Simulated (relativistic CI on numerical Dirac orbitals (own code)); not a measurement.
## Energy levels of Pa LXXIV

Method of calculation: Dirac-Coulomb-Breit CI, KLI orbitals optimised for each configuration, a model potential for QED, unscaled Slater integrals (own radial code, finite nucleus).

Configuration list (outside the closed core [Ne]): 3s²3p⁶, 3s²3p⁵3d, 3s3p⁶3d, 3s²3p⁵4s, 3s²3p⁵4p, 3s²3p⁵4d, 3s²3p⁵4f, 3s3p⁶4s, 3p⁶3d², 3p⁵3d³, 3p⁵3d²4s, 3p⁵3d²4p, 3p⁵3d²4d, 3p⁵3d²4f, 3p⁶3d4s, 3p⁵3d4s², 3p⁵3d4s4p, 3p⁵3d4s4d, 3p⁵3d4s4f. Double excitations out of closed p, d and f shells are left out; levels of such configurations are missing from the list, as are those of other unlisted configurations, and high levels can miss mixing partners.

```csv
No.,Configuration,Term,J,E (Ry),%,Next component (%),jj configuration (%)
1,3s²3p⁶,¹S,0,0.000,100,,closed (100)
2,3s²3p⁵3d,³P°,0,22.890,100,,3p3/2^3 3d3/2 (100)
3,3s²3p⁵3d,³P°,1,24.083,62,35 ³D°,3p3/2^3 3d3/2 (99)
4,3s²3p⁵3d,³F°,3,24.286,54,39 ¹F°,3p3/2^3 3d3/2 (100)
5,3s²3p⁵3d,³D°,2,24.732,53,19 ³F°,3p3/2^3 3d3/2 (100)
6,3s²3p⁵3d,³F°,4,38.626,100,,3p3/2^3 3d5/2 (100)
7,3s²3p⁵3d,¹D°,2,39.192,47,43 ³P°,3p3/2^3 3d5/2 (100)
8,3s²3p⁵3d,³D°,3,40.247,70,27 ¹F°,3p3/2^3 3d5/2 (100)
9,3s²3p⁵3d,¹P°,1,43.089,58,24 ³P°,3p3/2^3 3d5/2 (98)
10,3s²3p⁵3d,³F°,2,94.210,74,21 ¹D°,3p1/2 3p3/2^4 3d3/2 (100)
11,3s²3p⁵3d,³D°,1,97.815,47,39 ¹P°,3p1/2 3p3/2^4 3d3/2 (100)
12,3s²3p⁵3d,³P°,2,109.428,46,37 ³D°,3p1/2 3p3/2^4 3d5/2 (100)
13,3s²3p⁵3d,³F°,3,109.904,44,34 ¹F°,3p1/2 3p3/2^4 3d5/2 (100)
14,3s3p⁶3d,³D,1,116.915,100,,3s 3d3/2 (100)
15,3s3p⁶3d,³D,2,117.622,66,34 ¹D,3s 3d3/2 (100)
16,3s3p⁶3d,³D,3,131.926,100,,3s 3d5/2 (100)
17,3s3p⁶3d,¹D,2,133.305,66,34 ³D,3s 3d5/2 (100)
18,3p⁶3d²,³F,2,235.410,70,26 ¹D,3d3/2^2 (100)
19,3p⁶3d²,³P,0,237.889,65,35 ¹S,3d3/2^2 (100)
20,3p⁶3d²,³F,3,250.040,100,,3d3/2 3d5/2 (100)
21,3p⁶3d²,³P,2,251.102,50,27 ¹D,3d3/2 3d5/2 (100)
22,3p⁶3d²,¹G,4,251.388,75,24 ³F,3d3/2 3d5/2 (100)
23,3p⁶3d²,³P,1,251.656,100,,3d3/2 3d5/2 (100)
24,3p⁵3d³,³D°,2,258.711,28,17 ⁵F°,3p3/2^3 3d3/2^3 (99)
25,3p⁵3d³,³P°,1,259.376,24,23 ⁵D°,3p3/2^3 3d3/2^3 (98)
26,3p⁵3d³,³P°,0,259.648,50,42 ⁵D°,3p3/2^3 3d3/2^3 (99)
27,3p⁵3d³,³F°,3,259.680,26,19 ³G°,3p3/2^3 3d3/2^3 (99)
28,3p⁶3d²,³F,4,265.460,75,24 ¹G,3d5/2^2 (100)
29,3p⁶3d²,¹D,2,266.411,48,46 ³P,3d5/2^2 (100)
30,3p⁶3d²,¹S,0,268.839,65,35 ³P,3d5/2^2 (100)
```

Energies count from the lowest computed level; ° marks odd parity. Filled j subshells are mostly left out of the jj labels.

The mean weight of the leading LS term, summed over parents, in these 30 levels is 65 %, and that of the leading jj configuration (from the same eigenvectors) 100 %, so jj coupling describes them better and the LS labels are nominal.

At this charge energies of transitions that change n are usually good to better than 1 %, and those within a shell (Δn = 0) to a few per cent.

LS names give the leading component of a level, which can be under half, so a name can repeat, a term be missing and a line seem to break the LS rules.

The run behind this took 2.1 s (wall time) on one thread of Intel Xeon Platinum 8488C (Sapphire Rapids). The host was shared with other jobs, which can slow a run.
